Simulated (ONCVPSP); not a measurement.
**Ta: excitation energies, all-electron against ONCV**

Ta (Z = 73), optimised norm-conserving Vanderbilt (ONCV), made with ONCVPSP 4.0.1 (LDA (Perdew-Wang 92), fully relativistic). Core [Kr] 4d10 4f14, reference 5s2 5p6 5d3 6s1.5 6p0.5. Waves: 5s+6s: rc 1.80 bohr, ncon 3, nbas 6, qcut 7.9 1/bohr, 2 projectors; 5p+6p: rc 2.25 bohr, ncon 4, nbas 9, qcut 6.7 1/bohr, 2 projectors; 5d: rc 1.80 bohr, ncon 3, nbas 7, qcut 6.3 1/bohr, local. Local part: the d channel. Core correction: none.

Open shells are filled in proportion to 2j + 1.

Energies are relative to the spin-unpolarised reference configuration 5s2 5p6 5d3 6s1.5 6p0.5; without spin polarisation the order of configurations can differ from experiment. The d channel is local and has no spin–orbit splitting in the pseudo-atom.

```tsv
valence configuration	charge	ΔE all-electron (eV)	error AE − PS (meV)
5s2 5p6 5d3 6s2 6p0	0	-2.078	+0.1
5s2 5p6 5d3 6s1 6p0	+1	6.618	0.0
5s2 5p6 5d3 6s0 6p0	+2	21.918	+2.9
5s2 5p6 5d4 6s0 6p0	+1	8.073	-8.3
```

Levels in the configuration 5s2 5p6 5d3 6s0 6p0:

```json
{"level": "5s j=1/2", "all-electron (eV)": "-88.701", "pseudo (eV)": "-88.749"}
{"level": "5p j=3/2", "all-electron (eV)": "-52.731", "pseudo (eV)": "-52.758"}
{"level": "5p j=1/2", "all-electron (eV)": "-61.587", "pseudo (eV)": "-61.623"}
{"level": "5d j=5/2", "all-electron (eV)": "-18.343", "pseudo (eV)": "-18.616"}
{"level": "5d j=3/2", "all-electron (eV)": "-19.049", "pseudo (eV)": "-18.616"}
```

The potential misses its own reference levels by up to 0.4 eV.

The ONCVPSP run behind this took 5.6 s of wall time on one thread (processor not recorded).
